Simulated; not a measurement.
Q: These are the eigenvalues of the occupied orbitals of an atom or ion with whole-number occupations (eV). Method: scalar-relativistic Kohn-Sham, PBEsol, spin-polarised, spherical densities, finite nucleus; Fermi nuclear charge, rms radius of each element as measured or else 0.836 A^(1/3) + 0.57 fm; computed with a radial shooting solver on a logarithmic mesh with Libxc functionals.

| orbital | eigenvalue |
|---|---|
| 1s down | -161845.0 |
| 1s up | -161845.0 |
| 2s up | -32159.64 |
| 2s down | -32159.56 |
| 2p up | -25269.69 |
| 2p down | -25269.60 |
| 3s up | -8656.194 |
| 3s down | -8654.672 |
| 3p up | -6797.610 |
| 3p down | -6795.961 |
| 3d up | -5507.596 |
| 3d down | -5506.256 |
| 4s up | -2568.481 |
| 4s down | -2567.476 |
| 4p up | -1964.246 |
| 4p down | -1963.369 |
| 4d up | -1472.586 |
| 4d down | -1471.591 |
| 4f up | -992.8867 |
| 4f down | -991.3869 |
| 5s up | -815.5232 |
| 5s down | -811.1645 |
| 5p up | -615.3904 |
| 5p down | -610.1268 |
| 5d up | -437.8182 |
| 5d down | -432.1861 |
| 6s up | -310.1592 |
| 6s down | -306.2932 |
| 5f up | -268.9144 |
| 6p up | -246.1903 |
| 6p down | -243.5133 |

Which element is it, and in what charge state? The configuration may be excited. Open shells, if any, are filled with parallel spins first.

A: Z = 105, dubnium, charge +13: Db13+ in [Rn] 5f6. The list shows which subshells hold electrons but not how many an open one holds; the 1s level, -5947.7 hartree, gives Z - s = 109.1 by -(Z - s)^2/2, which with screening and relativity narrows Z to a few neighbours, and the depths of the outer levels then fix element, charge and occupations together.

The calculation behind this took 0.33 s of wall time on one thread (processor not recorded).
